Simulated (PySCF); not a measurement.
## Electron correlation in Db⁷³⁺ (dubnium, charge +73)

[Ar] 3d10 4s2 4p2, high-spin 3P determinant. Calculation: PySCF 2.14, in an even-tempered Gaussian basis (17 s from 14 bohr⁻², ratio 2.5; 14 p from 18 bohr⁻², ratio 2.5; 7 d from 31 bohr⁻², ratio 2.5; 4 f from 81 bohr⁻², ratio 2.7; 4 g from 120 bohr⁻², ratio 2.7); the spin-free X2C one-electron Hamiltonian (Gaussian nucleus). Frozen: [Ne]; 22 electrons correlated; the 26 highest virtual orbitals of each spin left out.

MP2 pair energies summed by pair of shells (mhartree):

```tsv
pair	energy	share (%)
3d-3d	-427.45	38.3
3p-3d	-220.36	19.7
3d-4s	-94.98	8.5
3d-4p	-75.79	6.8
3p-3p	-64.84	5.8
4s-4p	-58.39	5.2
3s-3d	-47.16	4.2
3p-4s	-30.87	2.8
3s-3p	-28.13	2.5
3p-4p	-22.95	2.1
4s-4s	-21.39	1.9
4p-4p	-11.54	1.0
3s-3s	-4.89	0.4
3s-4s	-4.21	0.4
3s-4p	-3.79	0.3
```

Total MP2 correlation energy: -1116.8 mhartree.

At this charge the one-electron X2C treatment keeps the bare 1/r₁₂, with no two-electron picture change or Breit term. The effect here is smaller than on the frozen 1s shell; and a scalar Hamiltonian misses the large spin-orbit splitting of the p shells, which matters for ns² → np² pairs.

Spin-orbit coupling is strong in this species, so the high-spin LS determinant is a model state.
